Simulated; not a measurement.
Two isomers of CH5FOSi: A = `FCO[SiH3]`, B = `CO[SiH2]F`.

Isolated molecules relaxed with PBE0-D4/def2-TZVP; ΔE leaves out vibrations. CCSD(T)/CBS is the MP2 limit (def2-TZVPP, def2-QZVPP) plus CCSD(T) − MP2 in def2-TZVPP, frozen cores. Functionals use def2-TZVPP. Each species was taken in one conformer, which may not be the lowest.

A:

Z-matrix (Å, degrees):
```
C
O 1 1.369
F 1 1.378 2 110.6
H 1 1.098 2 111.9 3 118.7
H 1 1.092 2 108.7 3 -117.9
Si 2 1.660 1 124.0 3 -63.6
H 6 1.480 2 105.6 1 -159.4
H 6 1.482 2 111.6 1 80.8
H 6 1.488 2 109.0 1 -40.2
```

B:

Z-matrix (Å, degrees):
```
C
O 1 1.412
H 1 1.094 2 110.6
H 1 1.091 2 108.3 3 119.2
H 1 1.096 2 111.7 3 -121.3
Si 2 1.623 1 125.2 3 82.5
F 6 1.598 2 111.1 1 -70.1
H 6 1.474 2 106.8 1 172.1
H 6 1.483 2 110.6 1 47.2
```

Q: Which isomer does CCSD(T)/CBS put lower? Give the gap. (Best estimate.)

A: The calculation gave: B, by 49.4 kcal/mol.

Q: Give E(B) − E(A) in kcal/mol with CCSD/def2-TZVPP, HF/def2-TZVPP, B2PLYP, MP2/def2-TZVPP, CCSD(T)/def2-SVP, LDA (SPW92), ωB97M-V. (An estimate is asked.)

A: Computed: CCSD/def2-TZVPP -48.3, HF/def2-TZVPP -48.1, B2PLYP -48.4, MP2/def2-TZVPP -50.1, CCSD(T)/def2-SVP -41.7, LDA (SPW92) -44.3, ωB97M-V -47.4. None reverses the order clearly.

Q: Does the order hold for the free energy at 298.15 K (harmonic terms from PBE0-D4)? (Estimate.)

A: Computed: Yes: G(B) − G(A) = -48.0 kcal/mol, for one conformer each.

Largest T1 diagnostic: 0.012.

Leaving LDA and LC-ωPBE aside and taking each functional with its dispersion term where it has one, the values, not all of them listed here, spread over 3.9 kcal/mol, from B2PLYP to revPBE-D4. At CCSD(T), def2-SVP lies +7.7 kcal/mol from the extrapolated value and def2-TZVPP +1.4 kcal/mol.

Wall-clock times of runs on species here (9 atoms): LC-wPBE/def2-TZVPP single point, 2.8 s; PBE0-D4/def2-TZVPP single point (2 runs), 3.1 to 3.3 s each; revPBE-D4/def2-TZVPP single point (2 runs), 2.3 to 8.5 s each; wB97M-V/def2-TZVPP single point (2 runs), 13 s each; PBE0-D4/def2-TZVP relaxation (2 runs), 33 to 45 s each; PBE0-D4/def2-TZVP vibrational analysis (2 runs), 2 to 2.1 min each. They ran on 2 threads of Arm Neoverse V1 (where recorded). Some hosts were shared with other jobs. The program was a development build.
